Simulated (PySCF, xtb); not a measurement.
Ge(Me)(SH)3 (CH₆GeS₃), SMILES [CH3][Ge]([SH])([SH])[SH].

GFN2-xTB run with xtb at its own geometry gives an orbital gap of 3.33 eV and a dipole moment of 1.55 D.

Coordinates come from a B3LYP-D3(BJ)/def2-SVP optimisation. One conformer was computed; it need not be the lowest.

Q: What does PBE/def2-TZVP (PySCF) give? (An estimate is asked for; the answer gives what the named calculation found.)

A: gap 4.24 eV (levels -6.12 and -1.88 eV), dipole 0.83 D.
